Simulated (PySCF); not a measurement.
Cl2Hg, charge +2, triplet, geometry from GFN2-xTB of the parent state (such geometries of metal compounds can be far from the true shape) (a state made from the parent by changing its charge; the spin is typed, not shown lowest) (core potentials on Hg).

PySCF was given this input:
```python
from pyscf import gto, scf

mol = gto.Mole()
mol.atom = '''
    Hg    0.00000000    0.00000000    0.00000000
    Cl   -0.00000000   -0.00000000   -2.41313779
    Cl    0.00000000    0.00000000    2.41313779
'''
mol.basis = 'def2-svp'
mol.ecp = {'Hg': 'def2-svp'}
mol.charge = 2
mol.spin = 2
mol.verbose = 4
mol.build()

mf = scf.ROHF(mol)
mf.kernel()
mf.analyze()
```

What nuclear repulsion energy does HF/def2-SVP (PySCF) give?

180.8047 Eh

What total energy does HF/def2-SVP give?

-1070.210834 Ha

What number of basis functions does HF/def2-SVP give?

68

These values belong to the state on which the SCF converged, which isn't shown to be the lowest.
